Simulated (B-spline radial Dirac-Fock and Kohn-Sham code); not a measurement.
No¹⁹⁺: K-LL lines in intermediate coupling

System: the No¹⁹⁺ ion, [Xe] 4f14 5d10 5f3 6s2.

The computed values come from an atomic code on a B-spline grid: ΔSCF Dirac-Fock with Breit, self-energy and vacuum polarisation, finite nucleus, configuration average. The two-hole levels come from diagonalising the Coulomb interaction among the jj configurations; intensities are independent-particle Coulomb rates. Kinetic energies are from the vacuum level. Correlation energy is missing from these numbers. Open outer shells are spectators and are not coupled to the holes. The rates lack the Breit term, which in heavy atoms raises K-L1L1 and K-L1L2. Labels follow the leading weight; the literature often keeps the label of the LS limit.

```
kinetic energy (eV)  J  leading jj holes (weight)  leading LS term (weight)  intensity (%)
            89870.2  0                L1L1 (1.00)                ¹S0 (1.00)           18.5
            90843.8  1                L1L2 (1.00)                ³P1 (0.65)           27.8
            90905.4  0                L1L2 (1.00)                ³P0 (1.00)            5.7
            91690.0  0                L2L2 (1.00)                ³P0 (0.66)            2.2
            97247.0  1                L1L3 (1.00)                ¹P1 (0.65)            9.2
            97373.8  2                L1L3 (1.00)                ³P2 (1.00)            3.2
            98214.4  2                L2L3 (1.00)                ¹D2 (0.67)           26.1
            98249.6  1                L2L3 (1.00)                ³P1 (1.00)            0.3
           104610.5  0                L3L3 (1.00)                ¹S0 (0.66)            0.5
           104685.0  2                L3L3 (1.00)                ³P2 (0.67)            6.5
```

The strongest line, by its leading LS label ³P1, lies at 90843.8 eV. The mean weight of the leading component is 1.00 in jj and 0.80 in LS coupling, so jj labels describe these levels better.
